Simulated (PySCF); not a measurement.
Si(H)3(SMe) (CH₆SSi), SMILES CS[SiH3]. Atoms are numbered in the order given.

```xyz
9

Si    -0.2262     1.3601     0.0000
S      0.7458    -0.5572     0.0000
C     -0.7334    -1.6500     0.0000
H      0.8629     2.3740     0.0000
H     -1.0878     1.5350     1.2072
H     -1.0878     1.5350    -1.2072
H     -1.3459    -1.4932    -0.8998
H     -0.3610    -2.6833     0.0000
H     -1.3459    -1.4932     0.8998
```
Charge 0, spin multiplicity 1.

Geometry: B3LYP-D3(BJ)/def2-SVP.

The numbers are results of PBE0/def2-TZVPD (PySCF), not measurements.

Mulliken values depend strongly on the basis, most of all with diffuse functions as here. ESP charges are fitted to the potential on shells at 1.4 to 2.0 van der Waals radii. Atomic charges (e):

```tsv
atom	IAO	meta-Löwdin	Mulliken	ESP fit
Si1	[?]	0.43	0.13	0.03
S2	[?]	-0.16	-0.27	-0.14
C3	[?]	-0.40	-0.45	-0.46
H4	-0.10	-0.08	-0.02	0.02
H5	-0.13	-0.10	0.00	0.00
H6	-0.13	-0.10	0.00	0.00
H7	0.16	0.13	0.22	0.17
H8	0.17	0.14	0.18	0.20
H9	0.16	0.13	0.22	0.17
```

Question: Fill in the missing entries. (The exact figures need the calculation; the answer reports its results.)

Answer: 
- Si1, IAO: 0.54
- S2, IAO: -0.17
- C3, IAO: -0.50
